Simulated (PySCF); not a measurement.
Field gradients at the hydrogen positions

C9H13F.
Numbering: `[CH2:1]=[CH:2][C:3]1=[CH:4][C@@H:5]([F:6])[C@H:7]([CH2:8][CH3:9])[CH2:10]1` (hydrogens: H11, H12 on C1; H13 on C2; H14 on C4; H15 on C5; H16 on C7; H17, H18 on C8; H19, H20, H21 on C9; H22, H23 on C10)

Geometry (GFN2-xTB, Å), atoms numbered from 1 in this order:
```xyz
23
C9H13F angstrom
C     -3.609   -1.001    0.358
C     -2.985   -0.148   -0.448
C     -1.567    0.131   -0.417
C     -0.913    0.934   -1.260
C      0.554    0.978   -0.971
F      1.029    2.279   -0.925
C      0.697    0.281    0.395
C      1.935   -0.606    0.508
C      3.228    0.201    0.472
C     -0.622   -0.492    0.577
H     -3.085   -1.567    1.110
H     -4.670   -1.167    0.291
H     -3.546    0.398   -1.195
H     -1.337    1.499   -2.071
H      1.140    0.488   -1.762
H      0.758    1.073    1.147
H      1.932   -1.334   -0.307
H      1.882   -1.159    1.449
H      3.266    0.893    1.310
H      3.300    0.778   -0.446
H      4.090   -0.460    0.531
H     -0.482   -1.550    0.338
H     -1.000   -0.424    1.597
```

Level: PBE0/pcSseg-1 (PySCF, non-relativistic); Q(2H) = 0.00286 b; rigid geometry, the same for H and D, with no vibrational averaging.

Question: Rank these positions by the coupling χzz of a deuteron there, largest first.
A. H23 (methylene hydrogen)
B. H14 (vinylic hydrogen)
C. H15 (methine hydrogen)
D. H22 (methylene hydrogen)
E. H13 (vinylic hydrogen)
F. H19 (methyl hydrogen)

Answer: B (228 kHz), E (216 kHz), F (212 kHz), A (207 kHz), D (203 kHz), C (189 kHz).

Q: Tabulate Vzz, the asymmetry η and χzz = 234.96 MHz × Q × Vzz for every hydrogen position.

A: 
| atom | bonded to | bond length (Å) | Vzz (au) | η | χzz (kHz) |
| --- | --- | --- | --- | --- | --- |
| H11 | C1 | 1.077 | 0.3368 | 0.05 | 226 |
| H12 | C1 | 1.076 | 0.3379 | 0.05 | 227 |
| H13 | C2 | 1.082 | 0.3220 | 0.06 | 216 |
| H14 | C4 | 1.076 | 0.3387 | 0.05 | 228 |
| H15 | C5 | 1.100 | 0.2808 | 0.06 | 189 |
| H16 | C7 | 1.095 | 0.2947 | 0.01 | 198 |
| H17 | C8 | 1.093 | 0.3018 | 0.02 | 203 |
| H18 | C8 | 1.093 | 0.3033 | 0.02 | 204 |
| H19 | C9 | 1.088 | 0.3148 | 0.02 | 212 |
| H20 | C9 | 1.087 | 0.3141 | 0.03 | 211 |
| H21 | C9 | 1.088 | 0.3162 | 0.02 | 213 |
| H22 | C10 | 1.093 | 0.3018 | 0.02 | 203 |
| H23 | C10 | 1.090 | 0.3079 | 0.02 | 207 |

Q: How does χzz go with the bond length over the 13 C–H bonds?

A: A straight-line fit has a slope of -15.2 kHz for each 0.01 Å, with a correlation coefficient of -0.99, over lengths from 1.076 to 1.100 Å. The longer bonds have the smaller couplings here.

Geometry: GFN2-xTB, one conformer, isolated molecule. GFN2-xTB bond lengths can be off by several hundredths of an ångström, more for odd bonds, and the gradients follow them. With so small a basis the couplings can be 20 % off.

The PBE0/pcSseg-1 NMR shielding run behind this (23 atoms in its input) took 2 min (wall time) on one thread of Arm Neoverse N1, with a peak memory of 1.1 GiB. The host was shared with other jobs.
